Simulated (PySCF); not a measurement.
C$_{2}$H$_{6}$BiBrO$_{2}$, singlet, at a GFN2-xTB geometry (such geometries of metal compounds can be far from the true shape) (core potentials on Bi).

Here is a job for PySCF.
```python
from pyscf import gto, scf, dft

mol = gto.M(
    atom='''
Bi   -0.03049111   -0.10998059    0.69922272
Br   -1.48319282    0.53144951   -1.25366574
O     0.78630916   -1.60795477   -0.52499583
C     2.02426480   -2.14652830   -0.16822317
H     1.95682035   -2.74159390    0.75276992
H     2.33458532   -2.79991682   -0.98519311
H     2.78456911   -1.37006336   -0.02639800
O     1.50142583    1.22825698    0.26134127
C     1.84550553    1.45998778   -1.08025546
H     1.94504764    0.52588890   -1.64132169
H     1.09735849    2.08852527   -1.57611309
H     2.80362776    1.98164177   -1.08082022
''',
    basis='def2-sv(p)',
    ecp={'Bi': 'def2-sv(p)'},
    verbose=4,
    max_memory=1800,
)

mf = dft.RKS(mol)
mf.xc = 'pbe0'
mf = mf.density_fit(auxbasis='def2-universal-jkfit')
mf.kernel()
```

What does this run give for the number of basis functions, HOMO-LUMO gap, nuclear repulsion energy, Mulliken (on the basis functions themselves) charges in atom order, HOMO energy, total energy?


The number of basis functions comes out as 126 and the HOMO-LUMO gap is 5.91 eV. The nuclear repulsion energy comes out as 617.2660 Eh. The Mulliken (on the basis functions themselves) charges in atom order is Bi1 1.06, Br2 -0.31, O3 -0.58, C4 -0.14, H5 0.10, H6 0.13, H7 0.11, O8 -0.60, C9 -0.14, H10 0.13, H11 0.12, H12 0.12, the HOMO energy is -7.37 eV and the total energy is -3018.0290 Eh.
